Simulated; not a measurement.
Consider the ligand exchange at the Si–C bond: `F[SiH](F)C#C[SiH3]` + `[NH2][AlH][OH]` → `[OH][AlH][NH][SiH3]` + `C#C[SiH](F)F`.

Calculated with an electronic-structure code (gas phase, PBE0-D4/def2-TZVP geometries, no zero-point term in ΔE). CBS: MP2 limit from def2 TZ/QZ plus the TZ coupled-cluster correction, frozen cores. This one scheme is used for every species. DFT in def2-TZVPP. B3LYP here is the variant with VWN-RPA as its local correlation; programs differ in this. One conformer a species, not always the lowest.

(1) Is it downhill or uphill in electronic energy at CCSD(T)/CBS, and by how much? (Best estimate.)

(2) What do these levels give: LDA (SPW92), B3LYP-D4, ωB97X-V, r2SCAN0, HF/def2-SVP, HF/def2-TZVPP? (An estimate is asked.)

Largest T1 diagnostic among the species: 0.013.

## Answers

(1) The program gave: Downhill: ΔE = -4.2 kcal/mol.

(2) The calculation gave: LDA (SPW92) -2.9, B3LYP-D4 -3.7, ωB97X-V -4.3, r2SCAN0 -3.8, HF/def2-SVP -5.2, HF/def2-TZVPP -5.0 kcal/mol.

From BLYP to BHLYP (50 % exact exchange), in def2-TZVPP and without D4, ΔE moves by −2.0 kcal/mol. The D4 term adds −0.8 kcal/mol with B3LYP and −0.4 kcal/mol with PBE0; it sums over pairs of atoms, weighted by their polarisabilities, and B3LYP, whose exchange is more repulsive, gets the larger term.

Wall-clock times of runs on species here (7 to 10 atoms): CCSD(T)/def2-SVP single point (4 runs), 1.9 to 6 s each; PBE0-D4/def2-TZVP vibrational analysis (4 runs), 62 s to 2.1 min each. They ran on 2 to 4 threads of Arm Neoverse V2 or Intel Xeon at 2.6 GHz (where recorded). Some hosts were shared with other jobs. The program was a development build.
